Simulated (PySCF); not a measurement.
**NQR parameters of SMILES [F][Ag]1([F])<-[NH]=CC=[NH]->1, C2H4AgF2N2**

Geometry:
```json
{"atom": "Ag1", "x (Å)": "-1.203", "y (Å)": "-1.183", "z (Å)": "-0.006"}
{"atom": "N2", "x (Å)": "1.024", "y (Å)": "-0.869", "z (Å)": "0.066"}
{"atom": "C3", "x (Å)": "1.426", "y (Å)": "0.332", "z (Å)": "-0.004"}
{"atom": "C4", "x (Å)": "0.395", "y (Å)": "1.406", "z (Å)": "0.026"}
{"atom": "N5", "x (Å)": "-0.822", "y (Å)": "1.054", "z (Å)": "-0.052"}
{"atom": "H6", "x (Å)": "1.739", "y (Å)": "-1.598", "z (Å)": "0.031"}
{"atom": "H7", "x (Å)": "2.484", "y (Å)": "0.622", "z (Å)": "-0.081"}
{"atom": "H8", "x (Å)": "0.728", "y (Å)": "2.452", "z (Å)": "0.108"}
{"atom": "H9", "x (Å)": "-1.518", "y (Å)": "1.800", "z (Å)": "-0.018"}
{"atom": "F10", "x (Å)": "-3.168", "y (Å)": "-0.948", "z (Å)": "-0.003"}
{"atom": "F11", "x (Å)": "-0.987", "y (Å)": "-3.153", "z (Å)": "-0.035"}
```

Spin multiplicity 2.

Method: field gradients with picture change at PBE0/pcH-1 (dyall-v2z on Ag), 2c X2C, spin–orbit coupling included (SNSO), gas phase, Gaussian nuclear model, PBE0-D3(BJ)/def2-SVP geometry; PySCF integrals, density fitting.

Quadrupole moments (barn): 14N 0.02044.

(1) Give Vzz, the asymmetry η and eQq/h.

(2) What do the heavy atoms' gradients become without picture change?

Answers

(1) 
| nucleus | atoms | Vzz (au) | η | eQq/h (MHz) |
| --- | --- | --- | --- | --- |
| 14N | N2/N5 | -0.795 | 0.61 | -3.82 |

(2) 
```tsv
atoms	with picture change	without
Ag1	-0.438	0.682
```

Vzz in au. Without picture change the untransformed operator acts on decoupled orbitals, whose amplitude near the nucleus is too large.

The PySCF run behind this (11 atoms in its input) took 8 min of wall time on one thread of Intel Xeon Platinum 8488C, with a peak memory of 1.5 GiB. The host was shared, so the time is rough.
